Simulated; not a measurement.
Coupled-cluster diagnostics for Si₃C₅.

Geometry of the singlet (PBE-D4/def2-SVP):

```
atom   x (Å)   y (Å)   z (Å)
 Si1   2.185  -1.308   1.121
 Si2  -0.924   2.593   0.550
 Si3  -0.572  -1.840  -1.390
  C4   0.026   1.076   0.562
  C5  -1.185  -0.183  -1.057
  C6   0.857  -0.060   0.668
  C7   0.715  -1.235  -0.038
  C8  -1.102   0.957  -0.416
```

Correlated methods freeze 20 core orbitals. Another isomer (singlet) lies 0.39 eV lower at PBE0-D4/def2-TZVP; other spin states weren't run for this one.

Q: Estimate the CCSD(T) correlation energy, the shares of MP2 and (T), T1 and the reference's ⟨S²⟩ for: charge 0, singlet, own geometry in def2-SVP; and the rough time on 4 threads of Arm Neoverse V1 on a shared host.

A: 
```json
{"state": "charge 0, singlet, own geometry", "basis": "def2-SVP", "correlation (eV)": "-25.772", "MP2 share (%)": "90.5", "(T) share (%)": "6.2", "T1": "0.030", "⟨S²⟩ (pure)": "0.00 (0.00)", "wall time": "9.5 s", "remarks": "large T1"}
```
Customary marks for T1 are 0.02 (closed shells), 0.045 (open shells) and about 0.05 (3d metals). T1 exceeds 0.02 in 1 of 1 rows and 0.045 in 0; the higher it lies, the less the single-reference result can be trusted.
